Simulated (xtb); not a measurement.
Al2Br4Cl2, singlet, at a GFN2-xTB geometry (such geometries of metal compounds can be far from the true shape); GFN2-xTB run with xtb.

The xtb input:
```
$ xtb mol.xyz --gfn 2 --etemp 1000 --json

# file mol.xyz
8

Al     1.57595536     0.00517341     0.00804786
Al    -1.57595536    -0.00517341    -0.00804786
Cl    -0.00501825     1.56010127    -0.02019171
Br     2.60933037    -0.00076430     2.00133907
Br     2.62957257     0.01796212    -1.97458581
Cl     0.00501825    -1.56010127     0.02019171
Br    -2.62979808     0.05214538     1.97367844
Br    -2.60910486    -0.06934319    -2.00043169
```

Q: What does xtb print? Leave out banner, timings and long lists.

A: 
```
   ID    Z sym.   atoms
    1   13 Al     1, 2
    2   17 Cl     3, 6
    3   35 Br     4, 5, 7, 8

           -------------------------------------------------
          |                Calculation Setup                |
           -------------------------------------------------

molecular fragmentation (1/2 indicates fragments):
11111112
# atoms in fragment 1/2:     7     1
 fragment masses (1/2) :      364.58       79.90
CMA distance (Bohr)    :   7.576
constraining FC (au)   :  0.0500

           -------------------------------------------------
          |                 G F N 2 - x T B                 |
           -------------------------------------------------

          ...................................................
          :                      SETUP                      :
          :.................................................:
          :  # basis functions                  80          :
          :  # atomic orbitals                  72          :
          :  # shells                           24          :
          :  # electrons                        48          :
          :  max. iterations                   250          :
          :  Hamiltonian                  GFN2-xTB          :
          :  restarted?                      false          :
          :  GBSA solvation                  false          :
          :  PC potential                    false          :
          :  electronic temp.         1000.0000000     K    :
          :  accuracy                    1.0000000          :
          :  -> integral cutoff          0.2500000E+02      :
          :  -> integral neglect         0.1000000E-07      :
          :  -> SCF convergence          0.1000000E-05 Eh   :
          :  -> wf. convergence          0.1000000E-03 e    :
          :  Broyden damping             0.4000000          :
          :  net charge                          0          :
          :  unpaired electrons                  0          :
          ...................................................

 iter      E             dE          RMSdq      gap      omega  full diag
   1    -27.9081835 -0.279082E+02  0.126E+01    6.66       0.0  T
   2    -28.0501184 -0.141935E+00  0.125E+01    6.07       1.0  T
   3    -28.0720019 -0.218835E-01  0.837E+00    6.51       1.0  T
   4    -28.0673627  0.463917E-02  0.607E+00    6.10       1.0  T
   5    -28.0847962 -0.174335E-01  0.130E+00    6.53       1.0  T
[...]
         :: total energy             -28.026035067622 Eh    ::
[...]
     1  13 Al       3.416     0.383    93.048    19.656
     2  13 Al       3.416     0.383    93.048    19.656
     3  17 Cl       1.555    -0.021    99.868    15.289
     4  35 Br       0.796    -0.181   189.670    22.204
     5  35 Br       0.796    -0.181   189.670    22.204
     6  17 Cl       1.555    -0.021    99.868    15.289
     7  35 Br       0.796    -0.181   189.670    22.204
     8  35 Br       0.796    -0.181   189.670    22.204

 Mol. C6AA /au·bohr⁶  :       8791.216473
 Mol. C8AA /au·bohr⁸  :     563293.544999
 Mol. α(0) /au        :        158.707354

Wiberg/Mayer (AO) data.
largest (>0.10) Wiberg bond orders for each atom

 ---------------------------------------------------------------------------
     #   Z sym  total        # sym  WBO       # sym  WBO       # sym  WBO
 ---------------------------------------------------------------------------
     1  13 Al   4.066 --     4 Br   1.239     5 Br   1.239     3 Cl   0.732
                             6 Cl   0.732     2 Al   0.102
     2  13 Al   4.066 --     8 Br   1.239     7 Br   1.239     6 Cl   0.732
                             3 Cl   0.732     1 Al   0.102
     3  17 Cl   1.640 --     2 Al   0.732     1 Al   0.732
     4  35 Br   1.378 --     1 Al   1.239
     5  35 Br   1.378 --     1 Al   1.239
     6  17 Cl   1.640 --     2 Al   0.732     1 Al   0.732
     7  35 Br   1.378 --     2 Al   1.239
     8  35 Br   1.378 --     2 Al   1.239
 ---------------------------------------------------------------------------

Topologies differ in total number of bonds
Writing topology from bond orders to xtbtopo.mol

molecular dipole:
                 x           y           z       tot (Debye)
 q only:        0.000      -0.000       0.000
   full:        0.000      -0.000       0.000       0.000
molecular quadrupole (traceless):
                xx          xy          yy          xz          yz          zz
 q only:       -5.649      -0.051      10.201      -0.005      -0.191      -4.552
  q+dip:      -11.396      -0.122      26.523       0.021      -0.539     -15.127
   full:       -7.260      -0.110      27.240       0.067      -0.611     -19.980

           -------------------------------------------------
          | TOTAL ENERGY              -28.026035067622 Eh   |
          | GRADIENT NORM               0.000435374574 Eh/α |
          | HOMO-LUMO GAP               6.409917195914 eV   |
           -------------------------------------------------

normal termination of xtb
```
